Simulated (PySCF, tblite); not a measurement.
Isomers of C4H9F3Si2. All values are computed: GFN2-xTB (tblite) harmonic vibrations without scaling, gas phase. Against measured fundamentals such values can be off by several per cent, at times by over 20. Modes of hydrogen on silicon can be 10 to 20 % off. One conformer each.

Electronic energies: PBE0/pcSseg-1 single points on the GFN2-xTB geometries (PySCF, gas phase).

```tsv
SMILES	electronic energy, lowest = 0 (kcal/mol)
C[Si@H]1C[Si@H](C(F)(F)F)C1	0.5
C[Si@H]1C[Si@@H](C(F)(F)F)C1	0.0
FC(F)(F)[SiH2][SiH2]C1CC1	37.3
```

**Question.** How do GFN2-xTB zero-point energies change the relative energies?

**Answer.** 
```csv
SMILES,ZPE (kcal/mol),of it from modes above 1550 cm⁻¹,electronic (kcal/mol),"with ZPE, lowest = 0 (kcal/mol)",lowest mode (cm⁻¹),rings
C[Si@H]1C[Si@@H](C(F)(F)F)C1,75.2,36.8,0.0,0.0,22,1
C[Si@H]1C[Si@H](C(F)(F)F)C1,75.1,36.8,0.5,0.4,24,1
FC(F)(F)[SiH2][SiH2]C1CC1,73.0,34.7,37.3,35.2,15,1
```

The zero-point energies span 2.2 kcal/mol, from `FC(F)(F)[SiH2][SiH2]C1CC1` to `C[Si@H]1C[Si@@H](C(F)(F)F)C1`. The order is unchanged.

**Question.** And how do the electronic energies of GFN2-xTB itself compare?

**Answer.** `C[Si@H]1C[Si@@H](C(F)(F)F)C1` 2.4; `C[Si@H]1C[Si@H](C(F)(F)F)C1` 2.9; `FC(F)(F)[SiH2][SiH2]C1CC1` 0.0 kcal/mol, lowest = 0. Against the energies above, taken from the same isomer `C[Si@H]1C[Si@@H](C(F)(F)F)C1`, the largest difference is 39.7 kcal/mol.

Wall time of the runs with 18 atoms in the input: PBE0/pcSseg-1 NMR shielding in PySCF (3 runs), 36 s to 2.5 min each. They ran on one thread of Intel Xeon Platinum 8488C or Intel Xeon at 2.5 GHz. Each time covers all that its run computed. The hosts were shared, so the times are rough.
